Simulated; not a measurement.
Coulomb parameter of the 4d shell of the niobium ion Nb3+ in the model configuration [Kr] 4d1 5p1, as a second difference U = [E(n + 1) + E(n - 1) - 2 E(n)] / (1)^2 with all orbitals relaxed. "Bare": the charge of the atom changes with n. "Screened": the 5p shell takes up the change at fixed total charge, which measures U(4d,4d) + U(5p,5p) - 2 U(4d,5p). Method: scalar-relativistic Kohn-Sham, r2SCAN, spin-unpolarised, spherical densities, finite nucleus; meta-GGA in the generalised Kohn-Sham scheme; Fermi nuclear charge, rms radius 4.324 fm; computed with a radial shooting solver on a logarithmic mesh with Libxc functionals. Estimate both.

Answer. U(bare) = 12.357 eV, U(screened by 5p) = 1.775 eV, against the Slater integral F0(4d,4d) = 14.968 eV with frozen orbitals.

Run times: 5 timed runs behind this took 0.1 to 0.11 s of wall time each (median 0.1 s), on one thread (processor not recorded).
